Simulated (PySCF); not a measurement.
Atomic charges by several schemes

Compound: C3H13FSSi3.
Z-matrix (Å and degrees, GFN2-xTB geometry), rows numbered from 1:
```
F 
C   1  1.3975
Si  2  1.9212  1  107.66
C   2  1.5222  1  108.75  3   124.04
C   4  1.5281  2  112.25  1    62.99
Si  5  1.8925  4  113.13  2  -179.88
S   6  2.1546  5  105.67  4   -60.03
Si  7  2.1416  6  103.67  5  -175.13
H   2  1.0974  1  104.63  3  -118.88
H   3  1.4609  2  107.63  1   -52.17
H   3  1.4623  2  107.31  1  -172.54
H   3  1.4617  2  107.95  1    67.40
H   4  1.0915  2  108.32  1  -175.58
H   4  1.0922  2  108.53  1   -58.45
H   5  1.0925  4  108.77  2    58.07
H   5  1.0908  4  108.98  2   -57.96
H   6  1.4613  5  112.73  4    57.53
H   6  1.4610  5  111.84  4  -177.55
H   8  1.4516  7  103.01  6   176.06
H   8  1.4578  7  108.44  6   -63.98
H   8  1.4577  7  108.33  6    56.04
```

Density: PBE0/pcSseg-1 (PySCF); schemes: Mulliken, IAO, Hirshfeld and ESP-fitted. Geometry: GFN2-xTB, one conformer, isolated molecule.

Q: Atoms with like bonding are taken together and averaged. For which atoms does the sign change between the 4 schemes (beyond +0.03 e in one, beyond −0.03 e in another)?

A: C2 and C4.

Q: Which atoms carry the lowest charge in the Mulliken, IAO, Hirshfeld and ESP-fitted schemes?

A: The schemes don't all agree: Mulliken S7 (-0.571); IAO C5 (-0.533); Hirshfeld S7 (-0.187); ESP-fitted S7 (-0.402).

Q: At which atom do the 4 schemes differ most?

A: At C4: from -0.278 (Mulliken) to +0.139 e (ESP-fitted), 0.417 e apart.

Q: Tabulate the Mulliken, IAO, Hirshfeld and ESP-fitted charges.

A: In e; atoms taken as equivalent share a row and are averaged (×n: the atom named and its like, n in all):

```csv
atom,environment,Mulliken,IAO,Hirshfeld,ESP-fitted
F1,alkyl fluorine,-0.346,-0.337,-0.120,-0.267
C2,sp3 C–F carbon,-0.066,-0.075,-0.018,+0.070
Si3,SiH3 silicon,+0.508,+0.594,+0.314,+0.302
C4,chain CH2 carbon,-0.278,-0.260,-0.079,+0.139
C5,sp3 carbon bound to silicon,-0.523,-0.533,-0.156,-0.207
Si6,SiH2 silicon,+0.608,+0.697,+0.323,+0.286
S7,sulfur bonded to 2 Si,-0.571,-0.454,-0.187,-0.402
Si8,SiH3 silicon,+0.472,+0.556,+0.301,+0.355
H9,methine hydrogen,+0.124,+0.138,+0.039,+0.056
H10/H11/H12,Si–H hydrogen,-0.079,-0.112,-0.071,-0.079
H13,methylene hydrogen,+0.154,+0.145,+0.037,-0.001
H14,methylene hydrogen,+0.140,+0.140,+0.039,+0.006
H15,methylene hydrogen,+0.149,+0.150,+0.042,+0.076
H16,methylene hydrogen,+0.163,+0.160,+0.041,+0.088
H17,Si–H hydrogen,-0.051,-0.126,-0.078,-0.052
H18,Si–H hydrogen,-0.057,-0.122,-0.077,-0.057
H19/H20/H21,Si–H hydrogen,-0.063,-0.112,-0.070,-0.052
```

Mean size of the charges over all atoms: IAO 0.246 e, Mulliken 0.221 e, ESP-fitted 0.131 e, Hirshfeld 0.108 e. Each set sums to the total charge, 0, to within 0.001 e. The IAO scheme counts the electrons in orthogonalised intrinsic atomic orbitals, a minimal basis polarised so that it spans the occupied orbitals exactly. The ESP scheme fits charges at the nuclei, held to the total charge, to the electrostatic potential on points at 1.4 to 2.0 times the van der Waals radii.

Some averages cover members that differ in this geometry: H19/H20/H21, ESP-fitted -0.066 to -0.028 e.

Q: Sum the charges by element, for elements with more than one atom.

A: 
| element | atoms | Mulliken | IAO | Hirshfeld | ESP-fitted |
| --- | --- | --- | --- | --- | --- |
| C | 3 | -0.868 | -0.868 | -0.253 | +0.002 |
| Si | 3 | +1.588 | +1.846 | +0.938 | +0.943 |
| H | 13 | +0.197 | -0.187 | -0.377 | -0.277 |

Q: How closely do the schemes follow one another over all atoms?

A: Correlation coefficient and root-mean-square difference: Mulliken with IAO 0.99, 0.052 e; IAO with Hirshfeld 0.97, 0.176 e; Mulliken with Hirshfeld 0.94, 0.166 e; Hirshfeld with ESP-fitted 0.89, 0.081 e; Mulliken with ESP-fitted 0.88, 0.161 e; IAO with ESP-fitted 0.88, 0.178 e.

Q: How many electrons does the IAO scheme count on S7?

A: Z − q = 16 − (-0.454) = 16.454.

These values come from a run that also computed NMR shieldings. The run took 59 s wall (with the writing of density and orbital grids) on an Arm Neoverse V2 with one thread, no GPU, shared host with 96 logical CPUs at a one-minute load of 50, and the process peaked at 1.1 GiB of memory.
